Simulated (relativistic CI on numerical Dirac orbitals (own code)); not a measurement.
## Inner-shell lines of Pa LXXXI

These numbers are calculated, not measured: Dirac-Coulomb-Breit CI, separate exchange-only KLI orbitals for each configuration, model QED (radiative potential, 1s self-energy scaled to tabulated hydrogen-like ionisation energies), valence Slater integrals scaled by 0.85 (own radial code, finite nucleus).

CI space (outside the closed core 1s2 2p6): 2s2 3s, 2s 3s 3p, 2s 3s 4p, 2s2 3p, 2s 3p 4p, 2s 3p2. Levels of other configurations are missing.

The table holds the strongest lines. The upper levels have an inner-shell vacancy. Auger decay, open to those above the ionisation limit, is not computed, and radiative decays to configurations outside the model are missing too. Absolute energies can be off by a few tenths of a per cent, and at this charge the scaling can make term splittings too narrow, so close lines can change order. LS names give the leading component, which can be well under half, for lower levels too. Brackets number the levels in order of energy.

```csv
E (eV),Upper,Lower,A (s⁻¹),gA (s⁻¹)
17107.5,2s 3s 3p 4P°_1/2 [4],2s2 3s 2S_1/2 [1],4.16e+14,8.32e+14
17122.6,2s 3s 3p 4P°_3/2 [5],2s2 3s 2S_1/2 [1],1.05e+15,4.19e+15
17125.2,2s 3p2 4P_3/2 [12],2s2 3p 2P°_3/2 [3],6.05e+14,2.42e+15
17131.9,2s 3p2 2P_1/2 [13],2s2 3p 2P°_3/2 [3],1.11e+15,2.22e+15
17131.9,2s 3p2 4P_1/2 [7],2s2 3p 2P°_1/2 [2],1.67e+15,3.33e+15
17134.7,2s 3p2 2D_5/2 [14],2s2 3p 2P°_3/2 [3],1.10e+15,6.57e+15
17142.3,2s 3p2 2D_3/2 [15],2s2 3p 2P°_3/2 [3],5.15e+14,2.06e+15
17163.5,2s 3s 3p 2P°_1/2 [6],2s2 3s 2S_1/2 [1],7.51e+14,1.50e+15
18152.2,2s 3p2 2P_1/2 [13],2s2 3p 2P°_1/2 [2],1.15e+15,2.30e+15
18156.0,2s 3s 3p 2P°_3/2 [9],2s2 3s 2S_1/2 [1],1.08e+15,4.33e+15
18161.6,2s 3p2 4P_5/2 [16],2s2 3p 2P°_3/2 [3],2.95e+14,1.77e+15
18162.7,2s 3p2 2D_3/2 [15],2s2 3p 2P°_1/2 [2],1.10e+15,4.41e+15
18170.8,2s 3p2 2P_3/2 [17],2s2 3p 2P°_3/2 [3],1.70e+15,6.82e+15
18182.8,2s 3s 3p 2P°_1/2 [10],2s2 3s 2S_1/2 [1],1.04e+15,2.08e+15
18189.8,2s 3p2 2S_1/2 [18],2s2 3p 2P°_3/2 [3],8.62e+14,1.72e+15
18202.7,2s 3s 3p 2P°_3/2 [11],2s2 3s 2S_1/2 [1],6.35e+13,2.54e+14
22459.8,2s 3p 4p 4D_3/2 [22],2s2 3p 2P°_1/2 [2],4.07e+14,1.63e+15
22479.6,2s 3s 4p 4P°_1/2 [19],2s2 3s 2S_1/2 [1],1.15e+14,2.31e+14
22480.2,2s 3s 4p 4P°_3/2 [20],2s2 3s 2S_1/2 [1],4.35e+14,1.74e+15
22482.5,2s 3p 4p 4P_1/2 [24],2s2 3p 2P°_1/2 [2],3.37e+14,6.73e+14
22484.0,2s 3p 4p 4P_3/2 [33],2s2 3p 2P°_3/2 [3],1.92e+14,7.69e+14
22485.0,2s 3p 4p 2D_5/2 [34],2s2 3p 2P°_3/2 [3],4.20e+14,2.52e+15
22491.0,2s 3p 4p 2P_1/2 [35],2s2 3p 2P°_3/2 [3],4.21e+14,8.42e+14
22492.6,2s 3p 4p 2D_3/2 [36],2s2 3p 2P°_3/2 [3],2.42e+14,9.68e+14
22523.2,2s 3s 4p 2P°_1/2 [21],2s2 3s 2S_1/2 [1],3.30e+14,6.60e+14
22890.5,2s 3p 4p 2P_1/2 [31],2s2 3p 2P°_1/2 [2],5.28e+14,1.06e+15
22892.3,2s 3p 4p 2D_3/2 [32],2s2 3p 2P°_1/2 [2],5.00e+14,2.00e+15
22899.3,2s 3p 4p 2P_3/2 [38],2s2 3p 2P°_3/2 [3],1.83e+14,7.33e+14
22902.2,2s 3s 4p 2P°_3/2 [26],2s2 3s 2S_1/2 [1],3.53e+14,1.41e+15
22903.1,2s 3p 4p 2P_1/2 [39],2s2 3p 2P°_3/2 [3],3.80e+14,7.61e+14
22904.8,2s 3s 4p 2P°_1/2 [27],2s2 3s 2S_1/2 [1],5.33e+14,1.07e+15
22905.0,2s 3p 4p 2D_5/2 [40],2s2 3p 2P°_3/2 [3],5.13e+14,3.08e+15
22917.5,2s 3p 4p 2P_3/2 [42],2s2 3p 2P°_3/2 [3],3.43e+14,1.37e+15
22928.6,2s 3p 4p 2S_1/2 [43],2s2 3p 2P°_3/2 [3],1.56e+14,3.13e+14
22943.6,2s 3s 4p 2P°_3/2 [28],2s2 3s 2S_1/2 [1],1.88e+14,7.53e+14
```

Run time: the run behind this took 0.28 s (wall time) on one thread (processor not recorded).
